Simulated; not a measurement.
Input (MP2/def2-TZVP):

Input:
```yaml
crystal:
  periodic: [false, false, false]
  atoms:
    - {symbol: B, position_ang: [-0.44724455, -0.28636608, -0.00923823]}
    - {symbol: O, position_ang: [-0.62355583, 1.04373518, 0.11723837]}
    - {symbol: O, position_ang: [0.69042876, -1.00091713, -0.11585705]}
    - {symbol: H, position_ang: [0.17630645, 1.59392170, 0.13719066]}
    - {symbol: H, position_ang: [1.52493286, -0.50463571, -0.10205006]}
basis:
  gaussian:
    orbitals: def2-TZVP
magnetization: {spin_polarized: true, initial_magnetization: 1}
correlation: {method: mp2, electrons: outside_noble_gas}
relax: {f_tol: 0.003, max_steps: 100}
```

Output:

```
WARN dft: RAYON_NUM_THREADS=1 ignored (pool sized by the plan → 1); use --threads N
Functional definition: HF
these checks for a lower state are left out or cut short: cluster_reference
integrals: 0.06 GiB planned
777 factors; integrals over basis functions are off by at most 2.8e-4 eV
mean field: 0.23 GiB planned
mean field evaluation 1: about -4776.8787 eV, gradient 3.1e1 eV
mean field evaluation 2: about -4776.8789 eV, gradient 3.1e1 eV
mean field evaluation 4: about -4780.6583 eV, gradient 2.8e0 eV
mean field evaluation 8: about -4780.7896 eV, gradient 1.3e-1 eV
mean field -4780.78993877 eV, -175.6907897141 hartree, gradient 1.9e-6 eV, S^2 0.753222; 0 other end points of the search recorded, 0 dependent functions left out
3 core orbitals not correlated
reference -4780.78993877 eV, -175.6907897141 hartree; 9, 8 occupied and 93, 94 virtual orbitals, 777 factors
densities: 0.28 GiB planned
second order -14.87571291 eV of doubles, -0.00000000 eV of singles
the calculation of the forces begins
relax step   1: F+E_penalty+E_count = -4795.66565169 eV  Δ(F+E_penalty+E_count) = +0.000e0 eV  max|allowed force component| = 4.857e-1 eV/Å  Δτ_max = 0.0000 Å  (37 SCF iters, accepted)
these checks for a lower state are left out or cut short: starts, cluster_reference, orbital_swaps, neighbouring_geometries, increment
integrals: 0.06 GiB planned
777 factors; integrals over basis functions are off by at most 2.8e-4 eV
mean field: 0.23 GiB planned
mean field evaluation 16: about -4780.7901 eV, gradient 5.1e-1 eV
mean field -4780.79144337 eV, -175.6908450069 hartree, gradient 7.1e-6 eV, S^2 0.753165; 0 other end points of the search recorded, 0 dependent functions left out
3 core orbitals not correlated
reference -4780.79144337 eV, -175.6908450069 hartree; 9, 8 occupied and 93, 94 virtual orbitals, 777 factors
densities: 0.28 GiB planned
second order -14.87836885 eV of doubles, -0.00000000 eV of singles
the calculation of the forces begins
relax step   2: F+E_penalty+E_count = -4795.66981222 eV  Δ(F+E_penalty+E_count) = -4.161e-3 eV  max|allowed force component| = 2.221e-1 eV/Å  Δτ_max = 0.0065 Å  (30 SCF iters, accepted)
these checks for a lower state are left out or cut short: starts, cluster_reference, orbital_swaps, neighbouring_geometries, increment
integrals: 0.06 GiB planned
777 factors; integrals over basis functions are off by at most 3.0e-4 eV
mean field: 0.23 GiB planned
mean field -4780.78894999 eV, -175.6907533771 hartree, gradient 6.9e-6 eV, S^2 0.753110; 0 other end points of the search recorded, 0 dependent functions left out
3 core orbitals not correlated
reference -4780.78894999 eV, -175.6907533771 hartree; 9, 8 occupied and 93, 94 virtual orbitals, 777 factors
densities: 0.28 GiB planned
second order -14.88316920 eV of doubles, -0.00000000 eV of singles
the calculation of the forces begins
relax step   3: F+E_penalty+E_count = -4795.67211920 eV  Δ(F+E_penalty+E_count) = -2.307e-3 eV  max|allowed force component| = 4.785e-2 eV/Å  Δτ_max = 0.0189 Å  (29 SCF iters, accepted)
these checks for a lower state are left out or cut short: starts, cluster_reference, orbital_swaps, neighbouring_geometries, increment
integrals: 0.06 GiB planned
777 factors; integrals over basis functions are off by at most 3.1e-4 eV
mean field: 0.23 GiB planned
mean field evaluation 32: about -4780.7868 eV, gradient 2.6e-1 eV
mean field -4780.78729979 eV, -175.6906927332 hartree, gradient 7.0e-6 eV, S^2 0.753107; 0 other end points of the search recorded, 0 dependent functions left out
3 core orbitals not correlated
reference -4780.78729979 eV, -175.6906927332 hartree; 9, 8 occupied and 93, 94 virtual orbitals, 777 factors
densities: 0.28 GiB planned
second order -14.88505874 eV of doubles, -0.00000000 eV of singles
the calculation of the forces begins
relax step   4: F+E_penalty+E_count = -4795.67235853 eV  Δ(F+E_penalty+E_count) = -2.393e-4 eV  max|allowed force component| = 2.324e-2 eV/Å  Δτ_max = 0.0077 Å  (29 SCF iters, accepted)
these checks for a lower state are left out or cut short: starts, cluster_reference, orbital_swaps, neighbouring_geometries, increment
integrals: 0.06 GiB planned
777 factors; integrals over basis functions are off by at most 3.1e-4 eV
mean field: 0.23 GiB planned
mean field -4780.78644877 eV, -175.6906614587 hartree, gradient 2.3e-6 eV, S^2 0.753112; 0 other end points of the search recorded, 0 dependent functions left out
3 core orbitals not correlated
reference -4780.78644877 eV, -175.6906614587 hartree; 9, 8 occupied and 93, 94 virtual orbitals, 777 factors
densities: 0.28 GiB planned
second order -14.88593026 eV of doubles, -0.00000000 eV of singles
the calculation of the forces begins
relax step   5: F+E_penalty+E_count = -4795.67237902 eV  Δ(F+E_penalty+E_count) = -2.049e-5 eV  max|allowed force component| = 1.230e-3 eV/Å  Δτ_max = 0.0020 Å  (26 SCF iters, accepted)
these checks for a lower state are left out or cut short: cluster_reference
integrals: 0.06 GiB planned
777 factors; integrals over basis functions are off by at most 3.1e-4 eV
mean field: 0.23 GiB planned
mean field -4780.78644877 eV, -175.6906614587 hartree, gradient 2.3e-6 eV, S^2 0.753112; 1 other end points of the search recorded, 0 dependent functions left out
3 core orbitals not correlated
reference -4780.78644877 eV, -175.6906614587 hartree; 9, 8 occupied and 93, 94 virtual orbitals, 777 factors
densities: 0.28 GiB planned
second order -14.88593026 eV of doubles, -0.00000000 eV of singles
the calculation of the forces begins
mean field evaluation 64: about -4780.7863 eV, gradient 8.5e-3 eV
Total energy: -4795.67237902 eV, -176.2377093056 hartree
Atom 0 at    -0.457305    -0.292808    -0.009446 Å, force     0.001178     0.000755     0.000024 eV/Å
Atom 1 at    -0.622526     1.048843     0.117661 Å, force     0.001084    -0.000324    -0.000069 eV/Å
Atom 2 at     0.695509    -1.002113    -0.116153 Å, force     0.000157     0.001119     0.000095 eV/Å
Atom 3 at     0.197134     1.565851     0.133887 Å, force    -0.001190    -0.000806    -0.000029 eV/Å
Atom 4 at     1.508056    -0.474035    -0.098665 Å, force    -0.001230    -0.000744    -0.000021 eV/Å
Dipole moment:     0.582147     0.372743     0.012025 e Å
Checks for a lower state left out: cluster_reference
```
